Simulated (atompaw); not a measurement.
## actinium (Ac): one change to a PAW (atompaw) potential, before and after

- Element: Ac (Z = 89)
- Generator: atompaw 4.2.0.5
- Type: PAW
- Functional: PBEsol
- Relativity: scalar-relativistic
- Frozen core: [Xe] 4f14 5d10 6s2
- Valence charge: 9
- Reference configuration: 5f0 6p6 6d1 7s1 7p0 (charge +1)
- Partial waves: 7s (bound): rc 3.00 bohr; 7s channel at 1 Ry: rc 3.00 bohr; 6p (bound): rc 3.00 bohr; 7p (bound, empty): rc 3.00 bohr; 6d (bound): rc 3.00 bohr; 6d channel at 1.5 Ry: rc 3.00 bohr; 5f (bound, empty): rc 3.00 bohr; 5f channel at 2.15 Ry: rc 3.00 bohr
- Local potential: troulliermartins scheme with l = 4 at -0.5 Ry, radius 2.85 bohr
- Core correction: smooth core density matched at 1.75 bohr
- Augmentation charge: gaussian compensation charge, radius 2.45 bohr; PAW radius 3.00 bohr; waves and projectors: custom polynom vanderbiltortho

Change: local potential troulliermartins scheme with l = 4 at -0.5 Ry, radius 2.16 bohr.

Cutoffs: the cutoffs (Ry, on a coarse ladder) from which the occupation-weighted sum of valence levels, in a spherical-Bessel basis at the reference potential, stays within 10 and 1 mRy of its value at 400 Ry; they do not see the model core or the augmentation charge, which bear on the density cutoff.

Problem. What does the change do?

Solution. The potential gets neither clearly harder nor softer (8 Ry and 15 Ry → 8 Ry and 15 Ry); both files keep a bound ghost (s); the range in which the p phases agree narrows (upper end 5.0 → 1.1).

| quantity | base | changed |
| --- | --- | --- |
| cutoff, loose | 8 Ry | 8 Ry |
| cutoff, tight | 15 Ry | 15 Ry |
| bound ghosts | s | s |
| s: phases at 3.01 bohr within 0.05 rad from the reference energy up to (Ry; the scan ends near 5) | 3.9 | to the end of the scan |
| p: phases at 3.01 bohr within 0.05 rad from the reference energy up to (Ry; the scan ends near 5) | 5.0 | 1.1 |
| d: phases at 3.01 bohr within 0.05 rad from the reference energy up to (Ry; the scan ends near 5) | 3.4 | 3.2 |
| f: phases at 3.01 bohr within 0.05 rad from the reference energy up to (Ry; the scan ends near 5) | 4.9 | to the end of the scan |
| lowest overlap eigenvalue by channel | s 0.42, p 0.85, d 0.94, f 0.93 | s 0.37, p 0.85, d 0.95, f 0.92 |

Base: The cutoffs count occupied waves only; the empty 5f level needs 12 Ry at the loose tolerance. Changed file: The cutoffs count occupied waves only; the empty 5f level needs 12 Ry at the loose tolerance. A true bound ghost makes a file unfit for plane-wave use even where its test errors are small: the radial tests pick states by their node count and pass the ghost by. The cutoffs see the waves, projectors and local potential, not the compensation charge or the core.

Cost: two timed runs behind this took 8.6 s of wall time each, on one thread (processor not recorded).
